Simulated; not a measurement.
`C=C[Si](F)(F)F` and `C[Si](F)(F)F` differ in one atom or group.

PBE0-D4/def2-TZVP geometries, multiplicity 1. Each molecule was computed in one conformer, which needn't be the lowest.

```json
{"property": "HOMO energy (PBE0/def2-TZVPP) / eV", "`C=C[Si](F)(F)F`": "-8.90"}
{"property": "HOMO energy (B3LYP/def2-TZVPP) / eV", "`C=C[Si](F)(F)F`": "-8.63"}
{"property": "HOMO–LUMO gap (PBE0/def2-TZVPP) / eV", "`C=C[Si](F)(F)F`": "7.71"}
{"property": "LUMO energy (ωB97M-V/def2-TZVPP) / eV", "`C=C[Si](F)(F)F`": "0.98"}
{"property": "LUMO energy (B3LYP/def2-TZVPP) / eV", "`C=C[Si](F)(F)F`": "-1.41"}
{"property": "zero-point energy (PBE0-D4/def2-TZVP) / kJ/mol", "`C=C[Si](F)(F)F`": "137.5"}
```

Task: What does the change do to each property? (An estimate is asked.)

Result: Computed: 
| property | `C[Si](F)(F)F` | shift |
| --- | --- | --- |
| HOMO energy (PBE0/def2-TZVPP) / eV | -10.43 | -1.53 |
| HOMO energy (B3LYP/def2-TZVPP) / eV | -10.20 | -1.57 |
| HOMO–LUMO gap (PBE0/def2-TZVPP) / eV | 11.32 | 3.61 |
| LUMO energy (ωB97M-V/def2-TZVPP) / eV | 2.36 | 1.38 |
| LUMO energy (B3LYP/def2-TZVPP) / eV | 0.51 | 1.92 |
| zero-point energy (PBE0-D4/def2-TZVP) / kJ/mol | 121.6 | -15.9 |

With PBE0 the HOMO falls by 1.53 eV and the LUMO rises by 2.08 eV, so the gap widens by about 3.61 eV. PBE moves the HOMO by -1.16 eV and ωB97M-V by -1.58 eV. The zero-point energy changes by -15.9 kJ/mol with -3 modes.

B3LYP here is the variant with VWN-RPA as its local correlation; programs differ in this.

Positive LUMOs are unbound, so they and the gaps depend on the basis.

Wall-clock times of runs on species here (8 to 9 atoms): PBE0-D4/def2-TZVPP single point (2 runs), 1.9 to 2.7 s each; B97M-V/def2-TZVPP single point (2 runs), 4.7 to 6 s each; wB97M-V/def2-TZVPP single point (2 runs), 6.5 to 9 s each; PBE0-D4/def2-TZVP relaxation (2 runs), 15 to 28 s each; PBE0-D4/def2-TZVP vibrational analysis (2 runs), 71 s to 2.3 min each. They ran on 2 to 4 threads of Intel Xeon Platinum 8259CL (where recorded). Some hosts were shared, so the times are rough. The program was a development build.
